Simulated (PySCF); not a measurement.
**Spinor energies of Pu⁷⁰⁺ (plutonium, charge +70)**

Start: [Ar] 3d6; 3d3/2 filled at m_j = -3/2, -1/2, +1/2, +3/2; 3d5/2 filled at m_j = +3/2, +5/2. Calculated with PySCF 2.14 in an uncontracted even-tempered set (15 s from 25 bohr⁻², ratio 2.8; 13 p from 33 bohr⁻², ratio 2.8; 8 d from 33 bohr⁻², ratio 2.8; 3 f from 110 bohr⁻², ratio 3): generalised Hartree-Fock with the X2C-1e Hamiltonian and a Gaussian nucleus; one run each with spin-orbit coupling (SO) switched off, then screened by Boettger's factors.

```tsv
spinor shell	electrons	ε, spin-free (eV)	ε, screened SO (eV)	weight of nominal j (screened SO)	rms radius, screened SO (bohr)
1s1/2	2	-127849.2	-127752.1	1.000	0.0148
2s1/2	2	-28413.5	-28378.6	1.000	0.0596
2p1/2	2	-24400.7	-27589.8	1.000	0.0498
3s1/2	2	-10659.7	-10648.8	1.000	0.148
3p1/2	2	-9505.9	-10328.5	1.000	0.140
3p3/2	4	-9505.9	-9204.5	1.000	0.158
3d3/2	4	-8649.9	-8770.2	0.999	0.135
3d5/2	2	-8649.9	-8546.5	0.999	0.139
```

(1) Where does 2p3/2 lie, and what is the 2p spin-orbit splitting (screened SO)?

| quantity | spin-free | screened SO |
| --- | --- | --- |
| E (hartree) | -24380.90435 | -24486.76908 |
| M_J | 4 | 4 |
| ⟨J²⟩ | 20.000 | 20.001 |
| ⟨L²⟩ | 6.000 | 13.949 |
| ⟨S²⟩ | 6.000 | 2.746 |

Each row is a mean over spinors that exchange with the open shell spreads.

Breit and QED terms are absent; they matter most for the inner s and p1/2 levels.

Densities and radii are taken from the X2C orbitals without a picture-change correction, which distorts them close to the nucleus.

Without spin-orbit coupling the j labels of p, d and f shells carry no meaning; the spin-free column gives the mean over the occupied spinors of each nl shell.

Answers

(1) At -23271.0 eV, 4318.8 eV above 2p1/2.

Timing: of two timed runs behind this, the shorter needed 5.5 s of wall time and the longer 13 s, on one thread of Arm Neoverse V1. The hosts were shared with other jobs. Work shared with other runs, such as the integrals, isn't counted.
